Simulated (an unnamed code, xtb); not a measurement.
Final energies of C6H17SSi2 (drawn as [CH2][Si](C)(C)S[Si](C)(C)C), multiplicity 2 in kcal/mol relative to the start "torsions set: Si2-S5-Si6-C7 = 180 deg, C3-Si2-S5-Si6 = -60 deg", each level at its own relaxed geometry (xtb for GFN2-xTB, else the unnamed code in def2-SVP; the unnamed code runs unrestricted). Saddle points were followed down their imaginary modes. A few starts can't show that the lowest structure is among them.

GFN2-xTB has no spin polarisation.

B3LYP (VWN5) started from a stationary point reached with GFN2-xTB; PBE started from a stationary point reached with GFN2-xTB, and so inherits that basin.

The structure taken as zero, at B3LYP (VWN5)/def2-SVP:

```xyz
26

C      1.6088    -1.1674     1.2873
Si     1.3954     0.6613     1.0366
C      0.3490     1.3888     2.4283
C      3.0734     1.5206     0.9561
S      0.5012     1.0892    -0.9147
Si    -1.1106    -0.3428    -1.2649
C     -2.0836     0.4048    -2.6987
C     -2.2325    -0.5412     0.2433
C     -0.4115    -2.0225    -1.7708
H      0.9948    -1.7600     1.9770
H      2.3370    -1.7534     0.7130
H     -0.6380     0.9045     2.4935
H      0.8573     1.2606     3.3996
H      0.1856     2.4663     2.2651
H      2.9515     2.5936     0.7345
H      3.7054     1.0816     0.1677
H      3.6040     1.4257     1.9185
H     -1.4406     0.5506    -3.5819
H     -2.9140    -0.2618    -2.9893
H     -2.5091     1.3837    -2.4248
H     -1.7034    -1.0093     1.0889
H     -2.6268     0.4312     0.5795
H     -3.0902    -1.1880    -0.0113
H      0.1691    -2.4759    -0.9515
H     -1.2270    -2.7172    -2.0382
H      0.2546    -1.9229    -2.6430
```
Charge 0, spin multiplicity 2.

Some of these ends are very flat (a mode under 20 cm⁻¹), so their symmetry is not resolved and earns no star.

| start | ends at B3LYP (VWN5) as | GFN2-xTB | PBE | B3LYP (VWN5) |
|---|---|---|---|---|
| reference geometry (rough xTB geometry) | same bonds (C1); against the zero: another conformation or arrangement | -0.3 | 0.4 | ___ |
| torsions set: Si2-S5-Si6-C7 = 180 deg, C3-Si2-S5-Si6 = -60 deg | same bonds (C1) | 0.0 | 0.0 | 0.0 |

Estimate the withheld B3LYP (VWN5) energies.


- reference geometry (rough xTB geometry), B3LYP (VWN5): 0.3
